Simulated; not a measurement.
Consider the ligand exchange at a B–N bond: `CNBO` + `CC(=N)S` → `CC(=N)SBO` + CH₃NH₂.

Gas-phase electronic energies from the program, PBE0-D4/def2-TZVP geometries. CCSD(T)/CBS is the MP2 limit (def2-TZVPP, def2-QZVPP) plus CCSD(T) − MP2 in def2-TZVPP, frozen cores. DFT in def2-TZVPP. B3LYP here is the variant with VWN-RPA as its local correlation; programs differ in this. Each species was taken in one conformer, which may not be the lowest.

| level | ΔE (kcal/mol) | difference from CCSD(T)/CBS |
| --- | --- | --- |
| PBE-D4 | 12.4 | -0.9 |
| r2SCAN-D4 | 13.2 | -0.1 |
| PBE0-D4 | 13.1 | -0.2 |
| B3LYP-D4 | 14.3 | 1.0 |
| ωB97M-V | 14.2 | 0.9 |
| PBE | 12.9 | -0.4 |
| r2SCAN | 13.3 | 0.0 |
| B3LYP | 15.1 | 1.8 |
| MP2/def2-TZVPP | 13.2 | -0.1 |
| SCS-MP2/def2-TZVPP | 13.9 | 0.6 |
| CCSD/def2-TZVPP | 14.4 | 1.1 |
| CCSD(T)/def2-TZVPP | 13.6 | 0.3 |
| HF/def2-QZVPP | 16.4 | 3.1 |
| SCS-MP2/def2-QZVPP | 13.8 | 0.5 |
| HF/CBS(def2) | 16.4 | 3.1 |
| MP2/CBS(def2) | 13.0 | -0.3 |
| CCSD(T)/CBS | 13.3 | 0 |

Largest T1 diagnostic among the species: 0.014.

The D4 term adds −0.8 kcal/mol with B3LYP and −0.5 kcal/mol with PBE0; it sums over pairs of atoms, weighted by their polarisabilities, and B3LYP, whose exchange is more repulsive, gets the larger term. In def2-TZVPP, CCSD(T) changes the Hartree–Fock value by −2.7 kcal/mol (the triples alone add −0.8 kcal/mol) and MP2 changes it by −3.0 kcal/mol.

CCSD(T)/CBS has its own doubt, a few kJ/mol and more with outer-core shells, so smaller differences from it don't rank the levels.

Wall-clock times of runs on species here (7 to 12 atoms): PBE-D4/def2-TZVPP single point (4 runs), 1.1 to 3.1 s each on 2 to 4 threads; r2SCAN-D4/def2-TZVPP single point (4 runs), 1.7 to 6 s each on 2 to 4 threads; MP2/def2-QZVPP single point (4 runs), 4.9 to 35 s each on 2 to 4 threads; PBE0-D4/def2-TZVP vibrational analysis (3 runs), 25 to 47 s each on 2 threads. They ran on various AMD EPYC and Arm Neoverse processors (where recorded). Some hosts were shared with other jobs. The program was a development build.
